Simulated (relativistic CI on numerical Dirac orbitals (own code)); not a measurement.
**Electric-dipole transitions in Ac VII**

Method of calculation: Dirac-Coulomb-Breit CI, KLI orbitals optimised for each configuration, model QED (radiative potential, 1s self-energy scaled to tabulated hydrogen-like ionisation energies), unscaled Slater integrals (own radial code, finite nucleus).

CI space (outside the closed core [Xe] 4f14 5d10): 6s2 6p3, 6s 6p4, 6s2 6p2 6d, 6s2 6p2 5f, 6p5, 6s2 6p2 6f, 6s 6p3 6d, 6s2 6p2 7s, 6s2 6p 5f 6d, 6s2 6p2 6g, 6s2 6p2 7p, 6s 6p3 5f, 6s 6p3 6f, 6s2 6p 5f2, 6s2 5f2 6d, 6s2 5f3, 6s2 5f2 6f, 6s 6p 5f2 6d, 6s2 5f2 7s. Double excitations out of closed p, d and f shells are left out; levels of such configurations are missing from the list, as are those of other unlisted configurations, and high levels can miss mixing partners.

```csv
λ vac (Å),Lower,Upper,A (s⁻¹),E lower (cm⁻¹),E upper (cm⁻¹)
349.73,6s2 6p3 2P°_3/2 [1],6s2 6p2 6d 2D_3/2 [53],2.78e+10,0,285932
357.03,6s2 6p3 2P°_3/2 [1],6s2 6p2 6d 2S_1/2 [50],6.14e+10,0,280085
357.36,6s2 6p3 4S°_3/2 [2],6s2 6p2 6d 4P_1/2 [80],7.56e+10,55302,335134
357.57,6s2 6p3 2P°_3/2 [1],6s2 6p2 6d 2F_5/2 [48],2.99e+10,0,279669
359.13,6s2 6p3 4S°_3/2 [2],6s2 6p2 6d 4P_3/2 [79],4.77e+10,55302,333750
360.43,6s2 6p3 4S°_3/2 [2],6s2 6p2 6d 2D_5/2 [78],1.88e+10,55302,332747
364.40,6s2 6p3 2P°_3/2 [1],6s2 6p2 6d 4P_3/2 [45],7.07e+10,0,274427
369.35,6s2 6p3 2D°_5/2 [3],6s2 6p2 6d 2F_7/2 [81],6.16e+10,64577,335325
372.17,6s2 6p3 2P°_1/2 [4],6s2 6p2 6d 2D_3/2 [91],3.75e+10,80356,349048
372.90,6s2 6p3 2D°_5/2 [3],6s2 6p2 6d 2D_5/2 [78],4.34e+10,64577,332747
373.30,6s2 6p2 5f 4G°_5/2 [6],6s2 6p 5f 6d 2G_7/2 [198],2.05e+10,143153,411035
374.16,6s2 6p2 5f 4G°_5/2 [6],6s2 6p 5f 6d 4G_5/2 [195],5.56e+10,143153,410419
375.44,6s2 6p2 5f 4G°_5/2 [6],6s 6p3 5f 4F_3/2 [194],5.77e+10,143153,409505
376.12,6s2 6p3 2P°_3/2 [1],6s2 6p2 6d 4P_5/2 [38],4.52e+10,0,265876
380.87,6s2 6p2 5f 4G°_5/2 [6],6s2 6p 5f 6d 2F_7/2 [180],3.07e+10,143153,405707
383.28,6s2 6p2 5f 2F°_7/2 [7],6s 6p3 5f 4F_9/2 [197],2.92e+10,150113,411020
387.52,6s2 6p2 5f 2F°_7/2 [7],6s2 6p 5f 6d 4G_9/2 [188],1.58e+10,150113,408164
399.59,6s2 6p3 4S°_3/2 [2],6s 6p4 2P_3/2 [62],2.81e+10,55302,305556
399.66,6s2 6p3 2D°_5/2 [3],6s2 6p2 7s 2D_3/2 [66],3.36e+10,64577,314788
405.73,6s2 6p3 2P°_3/2 [5],6s2 6p2 7s 2P_3/2 [146],3.80e+10,136331,382799
425.65,6s2 6p3 4S°_3/2 [2],6s2 6p2 6d 2D_5/2 [57],2.95e+10,55302,290237
430.74,6s2 6p3 2P°_1/2 [4],6s2 6p2 6d 2P_1/2 [64],5.16e+10,80356,312515
436.36,6s2 6p3 2P°_3/2 [5],6s2 6p2 6d 2D_5/2 [116],3.59e+10,136331,365501
437.50,6s2 6p2 6d 4F_3/2 [8],6s 6p3 6d 4G°_5/2 [192],3.58e+10,180799,409371
443.14,6s2 6p3 2D°_5/2 [3],6s2 6p2 6d 2D_5/2 [57],2.00e+10,64577,290237
445.70,6s2 6p3 4S°_3/2 [2],6s2 6p2 6d 2F_5/2 [48],1.38e+10,55302,279669
472.45,6s2 6p3 2D°_5/2 [3],6s2 6p2 6d 2G_7/2 [47],1.94e+10,64577,276241
484.27,6s2 6p2 5f 4G°_9/2 [12],6s 6p3 5f 4H_11/2 [191],1.43e+10,201950,408446
487.60,6s2 6p3 2P°_3/2 [1],6s2 6p2 6d 4F_5/2 [15],1.10e+10,0,205086
503.09,6s2 6p2 5f 4G°_11/2 [19],6s2 6p 5f 6d 4I_13/2 [196],1.30e+10,211963,410735
```

Terms are leading LS components. Brackets give the number of a level in order of energy, since labels repeat. The list gives strong lines, with weight on those to low levels, without lines whose two gauges differ by over a factor of 2.5, among the lowest 200 of 2112 levels, so that lines to higher ones, which can be the strongest, are missing. Levels whose partners in the same complex of configurations lie outside the list can be far off, and so can their lines. Rates are taken at the computed energies, electric ones in the length gauge.

At this charge configurations can still be misplaced by up to about 7 % of their energy. Levels and lines within the n = 5 or 6 shells can be off by up to 10 % or somewhat more, and those that change n by about 2 %, since core polarisation is missing. Levels that differ in their count of f electrons can be misplaced by several ten thousand cm⁻¹, since the correlation energy of f electrons is missing or only estimated; rates across such gaps can be off by orders of magnitude.

LS names give the leading component of a level, which can be under half, so a name can repeat, a term be missing and a line seem to break the LS rules.

Timing: the run behind this took 2.5 s of wall time on one thread of AMD EPYC 9R45 (Zen 5). The host was shared with other jobs.
